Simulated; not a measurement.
Values are calculated unless marked as measured or tabulated.
Species: Ca18+. Configuration: [He].

Code: a radial shooting solver on a logarithmic mesh with Libxc functionals. Model: Dirac Kohn-Sham, PBE, spin-unpolarised, spherical densities, finite nucleus; Fermi nuclear charge, rms radius 3.4776 fm.

Energy parts (eV):
part                      energy
total                 -10598.089
kinetic                10710.169
electron-nucleus      -21649.815
Hartree                  672.689
exchange-correlation    -331.132

Orbitals (lengths in bohr, moments of r in powers of bohr; r(max) is where P^2 peaks):
| orbital | occ. | eigenvalue (eV) | r(max) | <r^4> | small-component weight |
|---|---|---|---|---|---|
| 1s1/2 | 2 | -5008.203 | 0.05007 | 0.0001523 | 5.18e-03 |
| 2s1/2 | 0 | -1180.730 | 0.2710 | 0.02158 | 1.21e-03 |
| 2p1/2 | 0 | -1154.098 | 0.2112 | 0.01352 | 1.18e-03 |
| 2p3/2 | 0 | -1148.198 | 0.2128 | 0.01382 | 1.17e-03 |

The highest occupied level is 1s1/2 at -5008.2 eV. The density falls to 0.001 e/bohr^3 at r = 0.39 bohr. The electron density at the nucleus is 5703 e/bohr^3.

Time and hardware: the run behind this took 0.02 s (wall time) on one thread (processor not recorded).
